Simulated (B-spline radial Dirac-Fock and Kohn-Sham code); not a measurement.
# Atomic SCF run for Rn

ΔSCF core binding energies without Breit or QED terms, calculated with a radial atomic solver. Keys: rel is the Hamiltonian (dirac, or spin-free x2c and nr, where L3 and M5 stand for the whole 2p and 3d shells), method is hf or an exchange,correlation pair (spin-unpolarised, also for the hole states), nuc the nuclear model, radius_factor scales its radius, rmax is the box in bohr, h the logarithmic mesh step, order the B-spline order, points the quadrature points per cell, c_factor scales the speed of light, and damp, ndamp, maxit and tol steer the iteration. The run stops when the commutator error falls below 10·tol·max(1, Z/10), or the numerical noise floor, and the energy has settled to about 1e-8 Ha; the virial ratio is −V/T.

Input (task.json):

```json
{"items": [{"Z": 86, "q": 0, "cfg": [[1, 0, 2], [2, 0, 2], [2, 1, 6], [3, 0, 2], [3, 1, 6], [3, 2, 10], [4, 0, 2], [4, 1, 6], [4, 2, 10], [4, 3, 14], [5, 0, 2], [5, 1, 6], [5, 2, 10], [6, 0, 2], [6, 1, 6]], "A": 222, "rrms": 5.6915, "do": "settings", "holes": ["K", "L3", "M5"],
  "settings": [{"rel": "dirac", "method": "hf", "nuc": "fermi", "radius_factor": 1.0, "rmax": 45.0, "h": 0.3, "order": 8, "points": 10, "c_factor": 10.0, "maxit": 60, "damp": 0.5, "ndamp": 3, "tol": 1e-08}]}]}
```

Command: `python xray2_run.py task.json out`

Ground-state iterations:

```
iter   energy (Ha)        error
   1   -21877.66825752  3.75e+00
   2   -21879.18409132  3.07e-01
   3   -21879.87499677  5.33e-02
   4   -21879.89379318  1.82e-02
   5   -21879.89531088  4.50e-03
   6   -21879.89551224  1.56e-03
   7   -21879.89554076  2.58e-04
   8   -21879.89554285  1.59e-05
   9   -21879.89554286  2.46e-06
  10   -21879.89554286  3.76e-07
```

The ground state converged in 10 iterations, with total energy -21879.89554 Ha, virial ratio 1.99880 and highest orbital energy -11.64 eV. ΔSCF binding energies: K (1s) 87894.3 eV, L3 (2p3/2) 14547.8 eV, M5 (3d5/2) 2977.0 eV.
